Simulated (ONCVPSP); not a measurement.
# Ra (Z = 88): one change to an ONCV potential, before and after

```
Element                 : radium (Ra)
Generator               : ONCVPSP 4.0.1
Type                    : optimised norm-conserving Vanderbilt (ONCV)
Functional              : PBEsol
Relativity              : scalar-relativistic
Frozen core             : [Rn]
Valence charge          : 2
Reference configuration : 7s1 7p1
Partial waves           : 7s: rc 3.75 bohr, ncon 4, nbas 7, qcut 1.5 1/bohr, 3 projectors, debl 3.8 Ha; 7p: rc 4.00 bohr, ncon 3, nbas 6, qcut 1.8 1/bohr, 2 projectors, debl 0.7 Ha; d scattering state at 0.27 Ha: rc 3.95 bohr, ncon 4, nbas 7, qcut 2.2 1/bohr, 1 projector
Local potential         : polynomial inside 3.65 bohr (lpopt 5, dvloc0 0 Ha)
Core correction         : Teter function fitted to the true core (icmod 2), fcfact 0.7
```

In the d channel the program set the typed energies aside and used -0.081 Ha.

Change: p: debl 0.2.

Cutoffs: the cutoffs (Ha) at which the residual kinetic energy of the hardest occupied pseudo-wave falls to 1 and 0.1 mHa per electron; they do not see the model core or the augmentation charge, which bear on the density cutoff. Errors are all-electron minus pseudo energies relative to the spin-unpolarised reference configuration.

**Question.** What does the change do?

**Answer.** The potential gets neither clearly harder nor softer (1.6 Ha and 6.5 Ha → 1.6 Ha and 6.5 Ha); a bound ghost appears in p, which as a rule spoils a file; the lowest positive-energy flag moves from p at 20.6 eV to s at 135.5 eV; the errors of the 4 common tests hardly move.

```csv
quantity,base,changed
"cutoff, loose",1.6 Ha,1.6 Ha
"cutoff, tight",6.5 Ha,6.5 Ha
bound ghosts,none,p
GHOST(+) flags under 300 eV,"p at 20.6 eV, s at 135.5 eV, p at 266.2 eV",s at 135.5 eV
"error for 7s2 7p0, meV [ΔE -2.37 eV]",-17,-17
"error for 7s1 7p0, meV [ΔE 3.10 eV]",+0.4,+0.3
"error for 7s1.5 7p0, meV [ΔE -0.19 eV]",-8.2,-8.3
"error for 6d0.5 7s1.5 7p0, meV [ΔE -1.38 eV]",-27,-27
s: phases at 3.82 bohr within 0.05 rad from the reference energy up to (Ha; the scan ends near 5),0.8,0.8
p: phases at 4.05 bohr within 0.05 rad from the reference energy up to (Ha; the scan ends near 5),0.7,1.3
d: phases at 4.00 bohr within 0.05 rad from the reference energy up to (Ha; the scan ends near 5),0.6,0.6
"rms error of d²Exc/dni dnj with the model core, mHa",0.62,0.62
```

Base: The cutoffs count occupied waves only; projector 3 of the s channel, the hardest unoccupied one, needs 18 Ha at the loose tolerance. Changed file: The cutoffs count occupied waves only; projector 3 of the s channel, the hardest unoccupied one, needs 18 Ha at the loose tolerance. A true bound ghost makes a file unfit for plane-wave use even where its test errors are small: the radial tests pick states by their node count and pass the ghost by.

Time and hardware: of two timed runs behind this, the shorter took 7.6 s of wall time and the longer 8 s, on one thread (processor not recorded).
